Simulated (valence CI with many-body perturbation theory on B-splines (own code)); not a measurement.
# Db²⁺: electric-dipole lines

Computed by relativistic CI+MBPT: three valence electrons over a frozen Dirac-Fock core [Rn] 5f14, radial functions for each j: 9 s, 9 p, 10 d, 8 f, 5 g, 3 h, 1 i, with the one-electron correlation potential Σ1, the two-electron term Σ2, the three-electron term Σ3, Breit, model QED; selected CI, second order for the rest, scaled by the run's own slope (own B-spline code, finite nucleus).

No measured spectrum was set against this ion. As an estimate, terms of the open shell hold to 2 to 4 % of their energy, and close levels can change places; different configurations can be misplaced against each other by 1,000 to 8,000 cm⁻¹. Core correlation moves these levels by up to 11000 cm⁻¹, and in measured spectra 5 to 20 % of such shifts remained as error; rates that hang on mixing are uncertain with them.

Lines 51 to 100 of 207 in falling wavelength, among levels below 74232 cm⁻¹, chosen from the strongest by gf and those to the six lowest levels. Wavelengths and rates use the calculated energies, so an error of 2000 cm⁻¹ moves a line at 2301 Å by 4.6 % and its rate by three times that or more. Electric multipoles are in the length gauge, E1 and E2 with the static RPA response of the core. Weak lines are less certain than strong ones. Lines between different terms over intervals too small for the method are left out, as are lines whose strength nearly cancels. Where a level lies close to another of its J and parity, the split of strength between their lines is uncertain. The highest levels of a list are the least certain.

Levels are named by their leading jj configuration (3d3/2^4 stands for four electrons in 3d with j = 3/2), which in mixed levels can hold well under half, so a name can repeat and another be missing. Letters in brackets count levels of one name in rising energy.

```tsv
λ vac (Å)	Upper	Lower	A (s⁻¹)	S (a.u.) with core polarisation	S without
2301	(6d3/2^2 7p3/2) J=3/2	(6d5/2^2 7s) J=3/2 [a]	4.54e+07	1.09e+00	1.38e+00
2291	(6d5/2 7s 7p1/2) J=3/2	(6d3/2^2 7s) J=1/2	1.51e+06	3.58e-02	4.70e-02
2288	(6d3/2 6d5/2 7p1/2) J=9/2	(6d3/2 6d5/2 7s) J=7/2 [b]	2.03e+07	1.20e+00	1.58e+00
2286	(6d5/2 7s 7p1/2) J=5/2	(6d3/2 6d5/2 7s) J=7/2 [a]	2.47e+07	8.74e-01	1.20e+00
2283	(6d3/2 6d5/2 7p1/2) J=7/2 [b]	(6d3/2^2 6d5/2) J=9/2 [a]	4.26e+07	2.00e+00	2.65e+00
2259	(6d5/2 7s 7p1/2) J=5/2	(6d5/2 7s^2) J=5/2	1.21e+08	4.12e+00	5.60e+00
2257	(7s^2 7p3/2) J=3/2	(6d5/2^2 7s) J=3/2 [a]	2.80e+07	6.36e-01	8.27e-01
2257	(6d3/2 7s 7p1/2) J=3/2 [b]	(6d3/2^2 7s) J=5/2	3.25e+07	7.36e-01	9.98e-01
2256	(6d3/2 6d5/2 7p1/2) J=5/2 [b]	(6d3/2 6d5/2 7s) J=7/2 [b]	5.73e+07	1.95e+00	2.66e+00
2253	(6d3/2 7s 7p1/2) J=3/2 [b]	(6d3/2^2 7s) J=3/2 [b]	1.58e+08	3.58e+00	4.81e+00
2217	(6d3/2 6d5/2 7p1/2) J=5/2 [b]	(6d3/2^2 6d5/2) J=5/2	1.17e+08	3.78e+00	4.91e+00
2211	(6d3/2^2 7p1/2) J=3/2	(6d5/2 7s^2) J=5/2	3.71e+06	7.92e-02	1.12e-01
2210	(6d3/2^2 7p1/2) J=5/2	(6d3/2^2 7s) J=5/2	2.42e+08	7.74e+00	1.04e+01
2207	(6d3/2^2 7p1/2) J=5/2	(6d3/2^2 7s) J=3/2 [b]	4.80e+07	1.53e+00	2.02e+00
2206	(6d3/2 6d5/2 7p1/2) J=5/2 [c]	(6d3/2^2 6d5/2) J=7/2	1.25e+08	3.97e+00	5.36e+00
2193	(6d5/2 7s 7p1/2) J=7/2	(6d3/2 6d5/2 7s) J=7/2 [a]	1.11e+07	4.62e-01	6.36e-01
2184	(6d3/2 7s 7p3/2) J=7/2	(6d3/2^2 6d5/2) J=7/2	9.79e+06	4.03e-01	4.65e-01
2184	(6d3/2^2 7p3/2) J=5/2	(6d5/2^2 7s) J=3/2 [a]	1.46e+07	4.51e-01	5.09e-01
2183	(6d3/2 7s 7p3/2) J=5/2	(6d3/2 6d5/2 7s) J=7/2 [b]	4.89e+07	1.50e+00	1.95e+00
2175	(6d3/2 6d5/2 7p1/2) J=7/2 [b]	(6d3/2 6d5/2 7s) J=7/2 [b]	1.49e+08	6.06e+00	7.87e+00
2168	(6d5/2 7s 7p1/2) J=7/2	(6d5/2 7s^2) J=5/2	4.04e+06	1.62e-01	2.26e-01
2163	(6d3/2 6d5/2 7p1/2) J=3/2	(6d3/2^2 6d5/2) J=5/2	3.33e+07	6.65e-01	8.77e-01
2162	(6d3/2 7s 7p3/2) J=7/2	(6d3/2^2 6d5/2) J=9/2 [a]	2.43e+07	9.70e-01	1.09e+00
2148	(6d3/2 7s 7p3/2) J=3/2 [b]	(6d5/2^2 7s) J=3/2 [a]	3.10e+07	6.06e-01	7.52e-01
2146	(6d3/2 7s 7p3/2) J=5/2	(6d3/2^2 6d5/2) J=5/2	3.64e+07	1.06e+00	1.35e+00
2145	(6d3/2 6d5/2 7p1/2) J=5/2 [a]	(6d3/2 6d5/2 7s) J=7/2 [a]	6.21e+07	1.81e+00	2.46e+00
2144	(6d5/2 7s 7p1/2) J=3/2	(6d5/2 7s^2) J=5/2	1.80e+08	3.51e+00	4.75e+00
2144	(6d3/2 6d5/2 7p1/2) J=1/2	(6d3/2^2 6d5/2) J=3/2	1.97e+08	1.91e+00	2.53e+00
2123	(6d3/2 7s 7p3/2) J=3/2 [a]	(6d3/2^2 6d5/2) J=5/2	1.88e+07	3.56e-01	4.75e-01
2122	(6d3/2 6d5/2 7p1/2) J=3/2	(6d3/2 6d5/2 7s) J=5/2 [b]	9.96e+07	1.88e+00	2.60e+00
2121	(6d3/2 6d5/2 7p1/2) J=5/2 [a]	(6d5/2 7s^2) J=5/2	1.15e+08	3.26e+00	4.37e+00
2110	(6d3/2 6d5/2 7p1/2) J=1/2	(6d3/2 6d5/2 7s) J=1/2	1.28e+08	1.19e+00	1.56e+00
2105	(6d3/2 7s 7p3/2) J=5/2	(6d3/2 6d5/2 7s) J=5/2 [b]	2.05e+07	5.66e-01	6.62e-01
2098	(6d3/2 6d5/2 7p1/2) J=7/2 [b]	(6d3/2 6d5/2 7s) J=5/2 [b]	1.44e+07	5.26e-01	6.58e-01
2095	(6d3/2 6d5/2 7p1/2) J=1/2	(6d3/2 6d5/2 7s) J=3/2	1.78e+08	1.61e+00	2.20e+00
2088	(6d3/2 6d5/2 7p1/2) J=3/2	(6d3/2^2 6d5/2) J=3/2	5.05e+07	9.08e-01	1.19e+00
2088	(6d3/2 6d5/2 7p1/2) J=5/2 [b]	(6d3/2 6d5/2 7s) J=5/2 [a]	2.77e+07	7.46e-01	1.01e+00
2083	(6d3/2 7s 7p3/2) J=3/2 [a]	(6d3/2 6d5/2 7s) J=5/2 [b]	9.24e+07	1.65e+00	2.10e+00
2075	(6d3/2 6d5/2 7p1/2) J=7/2 [a]	(6d3/2 6d5/2 7s) J=7/2 [a]	2.73e+08	9.64e+00	1.28e+01
2065	(6d3/2 7s 7p3/2) J=7/2	(6d3/2 6d5/2 7s) J=7/2 [b]	1.83e+07	6.35e-01	8.40e-01
2063	(6d3/2 7s 7p1/2) J=3/2 [b]	(6d3/2^2 7s) J=3/2 [a]	5.65e+06	9.80e-02	1.34e-01
2056	(6d3/2 6d5/2 7p1/2) J=3/2	(6d3/2 6d5/2 7s) J=1/2	7.88e+07	1.35e+00	1.78e+00
2052	(6d3/2^2 7p3/2) J=5/2	(6d3/2^2 6d5/2) J=7/2	1.35e+08	3.44e+00	4.16e+00
2052	(6d3/2 6d5/2 7p1/2) J=7/2 [a]	(6d5/2 7s^2) J=5/2	3.34e+07	1.14e+00	1.52e+00
2052	(6d3/2^2 7p1/2) J=1/2	(6d3/2^3) J=3/2	3.06e+08	2.61e+00	3.47e+00
2050	(6d3/2 6d5/2 7p1/2) J=5/2 [c]	(6d3/2^2 6d5/2) J=5/2	8.94e+07	2.28e+00	2.92e+00
2042	(6d3/2 6d5/2 7p1/2) J=3/2	(6d3/2 6d5/2 7s) J=3/2	7.71e+07	1.30e+00	1.79e+00
2040	(6d3/2 6d5/2 7p1/2) J=3/2	(6d3/2 6d5/2 7s) J=5/2 [a]	2.15e+07	3.61e-01	4.54e-01
2025	(6d3/2 6d5/2 7p1/2) J=9/2	(6d3/2 6d5/2 7s) J=9/2	2.48e+08	1.02e+01	1.35e+01
2024	(6d3/2^2 7p1/2) J=5/2	(6d3/2^2 7s) J=3/2 [a]	2.50e+07	6.13e-01	7.76e-01
```

Cost: the calculation behind this took 3.9 min on one thread of Intel Xeon at 2.3 GHz. The host was shared, so the time is rough.
